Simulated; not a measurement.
Ionisation ladder of mendelevium, from Md to Md5+. Each ion is in the ground configuration listed by NIST, and IE = E(next ion) - E(this ion). Method: scalar-relativistic Kohn-Sham, PBEsol, spin-polarised, spherical densities, finite nucleus; open shells are filled with parallel spins first (spin-orbit coupling, left out, can overturn this in heavy ions); Fermi nuclear charge, rms radius 5.89 fm (estimated from 0.836 A^(1/3) + 0.57 fm); computed with a radial shooting solver on a logarithmic mesh with Libxc functionals.

species,configuration,E (hartree),"IE, Delta-SCF (eV)",-e(HOMO) (eV),HOMO,<r> HOMO (bohr),"IE, NIST (eV)",kind,error (eV)
Md,[Rn] 5f13 7s2,-35600.2320,6.555,4.085,7s down,3.80,6.6,semi-emp.,-0.025
Md+,[Rn] 5f13 7s1,-35599.9911,12.907,10.052,7s up,3.42,12.4,semi-emp.,+0.507
Md2+,[Rn] 5f13,-35599.5168,27.544,20.068,5f down,1.08,24.3,semi-emp.,+3.244
Md3+,[Rn] 5f12,-35598.5046,43.448,35.201,5f down,1.04,40.0,semi-emp.,+3.448
Md4+,[Rn] 5f11,-35596.9079,60.691,51.815,5f down,1.00,54,theory,+6.591
Md5+,[Rn] 5f10,-35594.6775,79.074,69.656,5f down,0.973,76,theory,+3.074

Reference values: NIST Atomic Spectra Database (exp. = measured, semi-emp. = semi-empirical, theory = theoretical value adopted there). Errors are taken from the NIST values before rounding. The ionisation energy per charge of the ion left behind rises most, in proportion, at Md2+ ([Rn] 5f13), from 6.453 to 9.181 eV. Against the entries that are not theoretical the mean signed error is +6.4 % and the largest +13.4 %. Open shells are spherical and high-spin; term and fine-structure splittings are not resolved. Spin-orbit splitting is averaged out at the scalar-relativistic level.

Cost: 7 timed runs behind this took 0.35 to 4.1 s of wall time each (median 0.37 s), on one thread (processor not recorded).
